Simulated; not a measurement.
Consider the redistribution: `[Se]=C[S][SbH2]` + `C[SiH](O)P` → `C[SiH](O)[SbH2]` + `PSC=[Se]`.

Calculated with an electronic-structure code (gas phase, PBE0-D4/def2-TZVP geometries, no zero-point term in ΔE). CBS: MP2 limit from def2 TZ/QZ plus the TZ coupled-cluster correction, frozen cores. Functionals use def2-TZVPP. Elements past krypton have def2 core potentials. For Sb, Se outer-core shells are correlated without core-valence functions, which leaves a few kJ/mol of doubt a bond. Scalar relativity is left out up to krypton. One conformer a species, not always the lowest.

```
             level  ΔE (kcal/mol)
            PBE-D4            6.6
           PBE0-D4            6.0
           ωB97X-V            6.1
           ωB97M-V            5.9
            r2SCAN            7.1
     HF/def2-TZVPP            6.3
   CCSD/def2-TZVPP            6.3
CCSD(T)/def2-TZVPP            6.5
```

Problem. What does CCSD(T)/CBS give? (Best estimate.)

Solution. The calculation gave: +6.4 kcal/mol. The listed levels differ from it by 0.2, -0.4, -0.3, -0.5, 0.7, -0.1, -0.1, 0.1 kcal/mol.

Largest T1 diagnostic among the species: 0.017.

CCSD(T)/CBS has its own doubt, a few kJ/mol and more with outer-core shells, so smaller differences from it don't rank the levels.

Wall-clock times of runs on species here (7 to 11 atoms): PBE-D4/def2-TZVPP single point (4 runs), 2.2 to 4.1 s each; PBE0-D4/def2-TZVP vibrational analysis (2 runs), 1.8 to 3.2 min each. They ran on 2 to 4 threads of AMD EPYC 7B13 or Arm Neoverse V1. The hosts were shared with other jobs. The program was a development build.
